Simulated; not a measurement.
## Nudged elastic band run: BH₇OSi₃

Input file:

```yaml
crystal:
  periodic: [false, false, false]
  atoms:
    - { symbol: O, position_ang: [-0.097969, 1.030187, 3.314765] }
    - { symbol: Si, position_ang: [-0.013344, 0.507361, 1.687386] }
    - { symbol: B, position_ang: [-1.089101, -0.77854, 0.957033] }
    - { symbol: Si, position_ang: [-0.800608, -1.067367, -0.809254] }
    - { symbol: Si, position_ang: [0.704786, -0.04784, -2.135795] }
    - { symbol: H, position_ang: [0.625432, 1.766427, 3.388302] }
    - { symbol: H, position_ang: [1.02954, 1.29117, 1.010369] }
    - { symbol: H, position_ang: [-1.896772, -1.34057, 1.587077] }
    - { symbol: H, position_ang: [-1.588461, -2.020582, -1.591496] }
    - { symbol: H, position_ang: [2.016113, 0.050897, -1.509084] }
    - { symbol: H, position_ang: [0.880507, -0.7604, -3.393096] }
    - { symbol: H, position_ang: [0.306777, 1.314158, -2.472207] }
basis:
  gaussian: { orbitals: STO-3G }
hamiltonian:
  xc: pbe
  dispersion: d4
neb:
  order_check: false
  images: 9
  f_tol: 0.03
  max_iterations: 60
  final_atoms:
    - { symbol: O, position_ang: [-0.4767095, 1.33113128, 2.46081058] }
    - { symbol: Si, position_ang: [0.76005506, 0.70837237, 0.96729515] }
    - { symbol: B, position_ang: [-0.1478832, -0.94452448, 1.12064698] }
    - { symbol: Si, position_ang: [-0.58911816, -0.66056796, -0.63540057] }
    - { symbol: Si, position_ang: [0.80327346, -0.13651725, -2.32118895] }
    - { symbol: H, position_ang: [0.11830817, 1.37187971, 3.3049145] }
    - { symbol: H, position_ang: [-0.89892112, 0.38225063, 2.57527816] }
    - { symbol: H, position_ang: [-0.94595795, -1.29699287, 1.92668274] }
    - { symbol: H, position_ang: [-1.95691774, -0.74910738, -1.15441382] }
    - { symbol: H, position_ang: [2.20025058, -0.20511413, -1.91718851] }
    - { symbol: H, position_ang: [0.63942593, -1.05773357, -3.44089576] }
    - { symbol: H, position_ang: [0.57109447, 1.20182464, -2.85254051] }
  initial_path:
    images:
      - { positions_ang: [[-0.097969, 1.030187, 3.314765], [-0.013344, 0.507361, 1.687386], [-1.089101, -0.77854, 0.957033], [-0.800608, -1.067367, -0.809254], [0.704786, -0.04784, -2.135795], [0.625432, 1.766427, 3.388302], [1.02954, 1.29117, 1.010369], [-1.896772, -1.34057, 1.587077], [-1.588461, -2.020582, -1.591496], [2.016113, 0.050897, -1.509084], [0.880507, -0.7604, -3.393096], [0.306777, 1.314158, -2.472207]] }
      - { positions_ang: [[-0.19907578, 1.04694777, 3.16030229], [0.0557383, 0.49257134, 1.61603363], [-0.93538503, -0.90935807, 0.94504292], [-0.75488277, -0.84614536, -0.7350381], [0.70264374, -0.07054158, -2.15348803], [0.38910254, 1.84301705, 3.18590771], [0.9311755, 1.14451003, 1.32382951], [-1.58613395, -1.58314312, 1.51254278], [-1.68407158, -1.54183101, -1.37790475], [2.02224233, -0.06436803, -1.55428479], [0.73656311, -0.84641551, -3.33166233], [0.39898359, 1.27965749, -2.55728083]] }
      - { positions_ang: [[-0.30018256, 1.06370853, 3.00583957], [0.1248206, 0.47778168, 1.54468126], [-0.78166906, -1.04017615, 0.93305284], [-0.70915753, -0.62492371, -0.66082221], [0.70050149, -0.09324316, -2.17118106], [0.15277308, 1.9196071, 2.98351342], [0.83281099, 0.99785007, 1.63729003], [-1.2754959, -1.82571624, 1.43800855], [-1.77968217, -1.06308002, -1.1643135], [2.02837167, -0.17963306, -1.59948558], [0.59261921, -0.93243102, -3.27022866], [0.49119018, 1.24515697, -2.64235467]] }
      - { positions_ang: [[-0.40128935, 1.0804693, 2.85137686], [0.1939029, 0.46299203, 1.47332889], [-0.62795309, -1.17099422, 0.92106276], [-0.6634323, -0.40370207, -0.58660631], [0.69835923, -0.11594474, -2.18887409], [-0.08355638, 1.99619715, 2.78111913], [0.73444649, 0.8511901, 1.95075054], [-0.96485784, -2.06828936, 1.36347433], [-1.87529275, -0.58432903, -0.95072225], [2.034501, -0.29489808, -1.64468637], [0.44867532, -1.01844654, -3.20879499], [0.58339677, 1.21065646, -2.7274285]] }
      - { positions_ang: [[-0.50239613, 1.09723006, 2.69691414], [0.2629852, 0.44820237, 1.40197651], [-0.47423712, -1.30181229, 0.90907268], [-0.61770706, -0.18248043, -0.51239042], [0.69621698, -0.13864632, -2.20656711], [-0.31988584, 2.07278719, 2.57872484], [0.63608198, 0.70453014, 2.26421106], [-0.65421979, -2.31086248, 1.2889401], [-1.97090333, -0.10557803, -0.737131], [2.04063033, -0.41016311, -1.68988716], [0.30473142, -1.10446205, -3.14736132], [0.67560336, 1.17615595, -2.81250233]] }
      - { positions_ang: [[-0.60350291, 1.11399083, 2.54245143], [0.3320675, 0.43341271, 1.33062414], [-0.32052115, -1.43263037, 0.8970826], [-0.57198183, 0.03874122, -0.43817452], [0.69407472, -0.1613479, -2.22426014], [-0.5562153, 2.14937724, 2.37633055], [0.53771748, 0.55787017, 2.57767157], [-0.34358174, -2.5534356, 1.21440588], [-2.06651392, 0.37317296, -0.52353975], [2.04675967, -0.52542814, -1.73508795], [0.16078753, -1.19047756, -3.08592765], [0.76780995, 1.14165544, -2.89757616]] }
      - { positions_ang: [[-0.57814423, 1.15741892, 2.52612326], [0.41766501, 0.48840464, 1.25795834], [-0.28599356, -1.33500919, 0.94179548], [-0.57540909, -0.10112062, -0.47761973], [0.71591447, -0.15638177, -2.24364591], [-0.42131061, 1.99387774, 2.56204734], [0.25038976, 0.52274626, 2.57719289], [-0.46405698, -2.30214705, 1.35686125], [-2.04459468, 0.14871689, -0.64971457], [2.07745785, -0.46136534, -1.77150806], [0.25651521, -1.16392876, -3.15692127], [0.72846685, 1.15368928, -2.88856903]] }
      - { positions_ang: [[-0.55278555, 1.20084701, 2.50979509], [0.50326252, 0.54339658, 1.18529255], [-0.25146597, -1.23738801, 0.98650835], [-0.57883636, -0.24098245, -0.51706494], [0.73775422, -0.15141564, -2.26303167], [-0.28640591, 1.83837823, 2.74776413], [-0.03693796, 0.48762236, 2.57671421], [-0.58453222, -2.05085851, 1.49931662], [-2.02267545, -0.07573918, -0.77588938], [2.10815603, -0.39730253, -1.80792817], [0.35224289, -1.13737997, -3.22791489], [0.68912376, 1.16572312, -2.8795619]] }
      - { positions_ang: [[-0.52742686, 1.2442751, 2.49346692], [0.58886003, 0.59838851, 1.11262675], [-0.21693838, -1.13976683, 1.03122123], [-0.58226362, -0.38084429, -0.55651015], [0.75959397, -0.14644951, -2.28241743], [-0.15150122, 1.68287872, 2.93348092], [-0.32426568, 0.45249845, 2.57623552], [-0.70500747, -1.79956996, 1.641772], [-2.00075621, -0.30019524, -0.90206419], [2.13885422, -0.33323973, -1.84434828], [0.44797057, -1.11083117, -3.29890851], [0.64978066, 1.17775696, -2.87055477]] }
      - { positions_ang: [[-0.50206818, 1.28770319, 2.47713875], [0.67445755, 0.65338044, 1.03996095], [-0.18241079, -1.04214565, 1.07593411], [-0.58569089, -0.52070612, -0.59595536], [0.78143371, -0.14148338, -2.30180319], [-0.01659653, 1.52737922, 3.11919771], [-0.6115934, 0.41737454, 2.57575684], [-0.82548271, -1.54828142, 1.78422737], [-1.97883698, -0.52465131, -1.02823901], [2.1695524, -0.26917693, -1.8807684], [0.54369825, -1.08428237, -3.36990213], [0.61043757, 1.1897908, -2.86154764]] }
      - { positions_ang: [[-0.4767095, 1.33113128, 2.46081058], [0.76005506, 0.70837237, 0.96729515], [-0.1478832, -0.94452448, 1.12064698], [-0.58911816, -0.66056796, -0.63540057], [0.80327346, -0.13651725, -2.32118895], [0.11830817, 1.37187971, 3.3049145], [-0.89892112, 0.38225063, 2.57527816], [-0.94595795, -1.29699287, 1.92668274], [-1.95691774, -0.74910738, -1.15441382], [2.20025058, -0.20511413, -1.91718851], [0.63942593, -1.05773357, -3.44089576], [0.57109447, 1.20182464, -2.85254051]] }
```

Launched with:

```bash
$ dft run input.yaml --threads 1 --pin off --max-ram 2048MiB --backend cpu --events-out ev --progress --plain --runs-dir out
```

Output, in part (warnings, iteration lines, the closing report on the highest movable image, with atoms numbered from 0):

```
NEB end point (image 0): max|allowed force component| = 9.739e-3 eV/Å (the criterion of neb.relax_end_points is 1.000e-2)
NEB end point (image 10): max|allowed force component| = 1.836e-2 eV/Å (the criterion of neb.relax_end_points is 1.000e-2)
NEB iter   1: max|band force component| = 4.817e1 eV/Å  barrier→ = 19.2501 eV  barrier← = 17.1888 eV  Δτ_max = 0.1993 Å  (293 SCF iters)
NEB iter   2: max|band force component| = 1.429e1 eV/Å  barrier→ = 5.6072 eV  barrier← = 3.5459 eV  Δτ_max = 0.1981 Å  (277 SCF iters)
NEB iter   3: max|band force component| = 9.053e0 eV/Å  barrier→ = 3.5004 eV  barrier← = 1.4392 eV  Δτ_max = 0.1964 Å  (257 SCF iters)
NEB iter   4: max|band force component| = 3.808e0 eV/Å  barrier→ = 3.1416 eV  barrier← = 1.0803 eV  Δτ_max = 0.2000 Å  (264 SCF iters)
NEB iter   5: max|band force component| = 2.460e0 eV/Å  barrier→ = 2.9203 eV  barrier← = 0.8590 eV  Δτ_max = 0.2000 Å  (265 SCF iters)
NEB iter   6: max|band force component| = 1.580e0 eV/Å  barrier→ = 2.7553 eV  barrier← = 0.6940 eV  Δτ_max = 0.2000 Å  (256 SCF iters)
NEB iter   7: max|band force component| = 9.054e-1 eV/Å  barrier→ = 2.5925 eV  barrier← = 0.5312 eV  Δτ_max = 0.2000 Å  (251 SCF iters)
NEB iter   8: max|band force component| = 5.817e-1 eV/Å  barrier→ = 2.5889 eV  barrier← = 0.5276 eV  Δτ_max = 0.2000 Å  (244 SCF iters)
NEB iter   9: max|band force component| = 6.192e-1 eV/Å  barrier→ = 2.7718 eV  barrier← = 0.7105 eV  Δτ_max = 0.1002 Å  (257 SCF iters)
NEB iter  10: max|band force component| = 5.606e-1 eV/Å  barrier→ = 3.0256 eV  barrier← = 0.9643 eV  Δτ_max = 0.1009 Å  (254 SCF iters)
NEB iter  11: max|band force component| = 6.939e-1 eV/Å  barrier→ = 3.1858 eV  barrier← = 1.1245 eV  Δτ_max = 0.0501 Å  (254 SCF iters)
NEB iter  12: max|band force component| = 4.708e-1 eV/Å  barrier→ = 3.1337 eV  barrier← = 1.0724 eV  CI = image 5  Δτ_max = 0.0500 Å  (253 SCF iters)
NEB iter  13: max|band force component| = 3.761e-1 eV/Å  barrier→ = 3.1045 eV  barrier← = 1.0432 eV  CI = image 5  Δτ_max = 0.0999 Å  (253 SCF iters)
NEB iter  14: max|band force component| = 2.269e-1 eV/Å  barrier→ = 3.0396 eV  barrier← = 0.9783 eV  CI = image 5  Δτ_max = 0.0997 Å  (245 SCF iters)
NEB iter  15: max|band force component| = 2.827e-1 eV/Å  barrier→ = 3.0097 eV  barrier← = 0.9484 eV  CI = image 5  Δτ_max = 0.0500 Å  (250 SCF iters)
NEB iter  16: max|band force component| = 1.774e-1 eV/Å  barrier→ = 2.9986 eV  barrier← = 0.9373 eV  CI = image 5  Δτ_max = 0.0499 Å  (251 SCF iters)
NEB iter  17: max|band force component| = 1.238e-1 eV/Å  barrier→ = 2.9894 eV  barrier← = 0.9281 eV  CI = image 5  Δτ_max = 0.0994 Å  (229 SCF iters)
NEB iter  18: max|band force component| = 8.333e-2 eV/Å  barrier→ = 2.9774 eV  barrier← = 0.9161 eV  CI = image 5  Δτ_max = 0.0694 Å  (244 SCF iters)
NEB iter  19: max|band force component| = 1.342e-1 eV/Å  barrier→ = 2.9775 eV  barrier← = 0.9162 eV  CI = image 5  Δτ_max = 0.0347 Å  (249 SCF iters)
NEB iter  20: max|band force component| = 1.154e-1 eV/Å  barrier→ = 2.9743 eV  barrier← = 0.9130 eV  CI = image 5  Δτ_max = 0.0347 Å  (248 SCF iters)
NEB iter  21: max|band force component| = 5.301e-2 eV/Å  barrier→ = 2.9733 eV  barrier← = 0.9120 eV  CI = image 5  Δτ_max = 0.0323 Å  (242 SCF iters)
NEB iter  22: max|band force component| = 4.953e-2 eV/Å  barrier→ = 2.9722 eV  barrier← = 0.9109 eV  CI = image 5  Δτ_max = 0.0338 Å  (215 SCF iters)
NEB iter  23: max|band force component| = 3.863e-2 eV/Å  barrier→ = 2.9713 eV  barrier← = 0.9100 eV  CI = image 5  Δτ_max = 0.0435 Å  (222 SCF iters)
NEB iter  24: max|band force component| = 3.601e-2 eV/Å  barrier→ = 2.9706 eV  barrier← = 0.9093 eV  CI = image 5  Δτ_max = 0.0476 Å  (230 SCF iters)
NEB iter  25: max|band force component| = 2.324e-2 eV/Å  barrier→ = 2.9702 eV  barrier← = 0.9089 eV  CI = image 5  Δτ_max = 0.0198 Å  (228 SCF iters)
NEB iter  26: max|band force component| = 5.076e-2 eV/Å  barrier→ = 2.9698 eV  barrier← = 0.9085 eV  CI = image 5  Δτ_max = 0.0510 Å  (29 SCF iters)
NEB iter  27: max|band force component| = 1.459e-2 eV/Å  barrier→ = 2.9696 eV  barrier← = 0.9083 eV  CI = image 5  Δτ_max = 0.0127 Å  (233 SCF iters)
NEB iter  28: max|band force component| = 3.201e-2 eV/Å  barrier→ = 2.9695 eV  barrier← = 0.9082 eV  CI = image 5  Δτ_max = 0.0292 Å  (23 SCF iters)
NEB iter  29: max|band force component| = 1.412e-2 eV/Å  barrier→ = 2.9694 eV  barrier← = 0.9081 eV  CI = image 5  Δτ_max = 0.0000 Å  (459 SCF iters)
Total energy: -26138.32283955 eV, -960.5656471619 hartree
Atom 0 at    -0.052169     1.067620     2.904980 Å, force     0.000250    -0.000746    -0.001920 eV/Å
Atom 1 at     0.428105     0.078219     1.322026 Å, force     0.003952     0.003062     0.004634 eV/Å
Atom 2 at    -0.556256    -1.486245     1.017744 Å, force    -0.000734    -0.000105    -0.006323 eV/Å
Atom 3 at    -0.792239    -0.530217    -0.586702 Å, force    -0.004795    -0.005959    -0.000470 eV/Å
Atom 4 at     0.759741    -0.068129    -2.150907 Å, force     0.003693     0.004286     0.003948 eV/Å
Atom 5 at    -0.660170     1.808079     2.490450 Å, force    -0.001370    -0.000425     0.001520 eV/Å
Atom 6 at     1.065670     1.303041     2.080052 Å, force    -0.001228    -0.001244    -0.002517 eV/Å
Atom 7 at    -1.359204    -2.055788     1.658219 Å, force     0.000104     0.002476     0.002282 eV/Å
Atom 8 at    -2.129804    -0.293770    -1.136703 Å, force    -0.000737    -0.000352     0.000929 eV/Å
Atom 9 at     2.103053    -0.320788    -1.651587 Å, force     0.001016    -0.000209    -0.001999 eV/Å
Atom 10 at     0.567424    -0.883521    -3.343631 Å, force    -0.002469    -0.000520     0.001357 eV/Å
Atom 11 at     0.702748     1.326400    -2.569942 Å, force     0.002318    -0.000265    -0.001441 eV/Å
Dipole moment:     0.015569     0.492051    -0.086507 e Å
```

It converged. The band force fell under the threshold earlier too, but the program's further tests of the path sent the band on. Neighbouring images differ by up to 2.0 eV, so the band resolves the path poorly. A vibrational analysis at the climbing image gives one clearly imaginary mode, 996i cm⁻¹: a first-order saddle point. The orbitals stay closed-shell, which can raise the energy where a bond breaks towards radicals; this wasn't checked here. Limits of this set-up: minimal basis.

Final band (atoms are numbered from 1 in the order of the input):

```csv
image,path coordinate (Å),energy (kJ/mol),Si2–H7 (Å),O1–H7 (Å),Si2–Si4 (Å)
0,0.00,0.0,1.47,2.58,3.05
1,0.84,3.9,1.47,2.58,2.99
2,1.69,15.8,1.47,2.59,2.86
3,2.53,30.8,1.47,2.61,2.54
4,3.38,90.5,1.46,2.30,2.47
5,4.22,286.5,1.58,1.41,2.35
6,5.26,222.2,2.39,1.03,2.43
7,6.30,221.7,2.51,1.03,2.46
8,7.34,215.3,2.52,1.03,2.45
9,8.39,205.5,2.50,1.03,2.47
10,9.43,198.9,2.33,1.04,2.50
```

Time of the run: 11 min on 1 thread of Arm Neoverse V1, with other jobs on the host, peak memory 0.1 GiB.
